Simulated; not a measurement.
An input meant for GeEt2(OAc)2 (C8H16GeO4) (charge 0, triplet; atoms displaced at random, 0.08 Å in each coordinate).

```yaml
crystal:
  periodic: [false, false, false]
  atoms:
    - {symbol: Ge, position_ang: [0.567952, -0.072659, 0.112494]}
    - {symbol: C, position_ang: [0.673721, -0.273454, 2.214484]}
    - {symbol: C, position_ang: [-0.307933, -0.997980, 2.678117]}
    - {symbol: H, position_ang: [0.716486, 0.753755, 2.515688]}
    - {symbol: H, position_ang: [1.703405, -0.785767, 2.360557]}
    - {symbol: H, position_ang: [-0.372102, -1.229811, 3.873363]}
    - {symbol: H, position_ang: [-1.334803, -0.635061, 2.542476]}
    - {symbol: H, position_ang: [-0.504344, -2.155862, 2.322390]}
    - {symbol: C, position_ang: [2.403040, 0.389606, -0.778753]}
    - {symbol: C, position_ang: [2.931156, 1.663923, -0.263496]}
    - {symbol: H, position_ang: [1.992081, 0.280999, -1.624371]}
    - {symbol: H, position_ang: [2.939449, -0.603401, -0.542919]}
    - {symbol: H, position_ang: [4.057031, 1.761438, -0.868844]}
    - {symbol: H, position_ang: [2.289955, 2.356960, -0.389483]}
    - {symbol: H, position_ang: [3.297711, 1.546148, 0.724799]}
    - {symbol: O, position_ang: [-0.369066, 1.478157, -0.247889]}
    - {symbol: C, position_ang: [-1.636023, 1.368140, 0.017646]}
    - {symbol: C, position_ang: [-2.162956, 2.515861, -0.558572]}
    - {symbol: O, position_ang: [-2.258904, 0.420477, 0.531417]}
    - {symbol: H, position_ang: [-3.490806, 2.594315, -0.252015]}
    - {symbol: H, position_ang: [-2.388514, 2.601004, -1.613698]}
    - {symbol: H, position_ang: [-1.935079, 3.562677, -0.225926]}
    - {symbol: O, position_ang: [-0.168690, -1.582589, -0.339053]}
    - {symbol: C, position_ang: [-0.721196, -1.573686, -1.460139]}
    - {symbol: C, position_ang: [-1.485706, -2.626854, -1.974441]}
    - {symbol: O, position_ang: [-0.534741, -0.566162, -2.514874]}
    - {symbol: H, position_ang: [-1.719385, -2.822443, -3.088258]}
    - {symbol: H, position_ang: [-2.249240, -2.748309, -1.391704]}
    - {symbol: H, position_ang: [-0.901932, -3.798390, -1.472942]}
basis:
  gaussian: {orbitals: cc-pVTZ-PP, fitting: {mean_field: def2-universal-jkfit}}
magnetization: {spin_polarized: true, initial_magnetization: 2}
hamiltonian: {xc: {name: HF}}
correlation: {method: mp2}
scf: {omitted_lower_state_checks: [starts]}
```

```sh
$ dft run in.yaml --threads 2 --pin off --events-out ev --progress --plain --max-ram 32768MiB --backend cuda --devices 0, --max-vram 18GiB
```

Shortened log:

```
Functional definition: HF
Error: [file] the basis set cc-pVTZ-PP has no functions for C
```

Something in this input is off. What?

The basis set is misnamed or doesn't suit the job. The input was rejected before any iteration.

The calculation behind this (29 atoms in its input) lasted 4.6 s of wall time on one NVIDIA H100 GPU, with 2 threads of AMD EPYC 7R13. The host and GPU were shared with other jobs. The program was a development build.
